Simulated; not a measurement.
Fm II, configuration [Rn] 5f11.5 7s1 7p0.5 (fractional occupations, a model configuration). All-electron calculation, Dirac Kohn-Sham, PBEsol, spin-unpolarised, spherical densities, point nucleus; open shells fill j = l - 1/2 first. Program: a radial shooting solver on a logarithmic mesh with Libxc functionals.

Unscreened Slater integrals over Kohn-Sham orbitals (hartree). Large and small components are both included. Empty in this configuration: 7p3/2.

F0(7p1/2,7p1/2): 0.21644
F0(7p1/2,7s1/2): 0.23692
G1(7p1/2,7s1/2): 0.15283
F0(7p1/2,5f7/2): 0.27774
G4(7p1/2,5f7/2): 0.010707
F0(7p1/2,5f5/2): 0.27833
G2(7p1/2,5f5/2): 0.011373
F0(7p1/2,7p3/2): 0.19836
G2(7p1/2,7p3/2): 0.10117
F0(7s1/2,7s1/2): 0.26751
F0(7s1/2,5f7/2): 0.33851
G3(7s1/2,5f7/2): 0.019230
F0(7s1/2,5f5/2): 0.33950
G3(7s1/2,5f5/2): 0.017788
F0(7s1/2,7p3/2): 0.21220
G1(7s1/2,7p3/2): 0.10371
F0(5f7/2,5f7/2): 0.82088
F2(5f7/2,5f7/2): 0.40180
F4(5f7/2,5f7/2): 0.26092
F6(5f7/2,5f7/2): 0.19113
F0(5f7/2,5f5/2): 0.83477
F2(5f7/2,5f5/2): 0.40926
F4(5f7/2,5f5/2): 0.26603
G2(5f7/2,5f5/2): 0.40855
G4(5f7/2,5f5/2): 0.26567
G6(5f7/2,5f5/2): 0.19474
F0(5f7/2,7p3/2): 0.24012
F2(5f7/2,7p3/2): 0.034282
G2(5f7/2,7p3/2): 0.0090478
G4(5f7/2,7p3/2): 0.0079714
F0(5f5/2,5f5/2): 0.84930
F2(5f5/2,5f5/2): 0.41747
F4(5f5/2,5f5/2): 0.27176
F0(5f5/2,7p3/2): 0.24057
F2(5f5/2,7p3/2): 0.032974
G2(5f5/2,7p3/2): 0.0086126
G4(5f5/2,7p3/2): 0.0075874
F0(7p3/2,7p3/2): 0.18527
F2(7p3/2,7p3/2): 0.10189

Run time: the calculation behind this took 0.34 s on one thread of Arm Neoverse N1. The host was shared, so the time is rough.
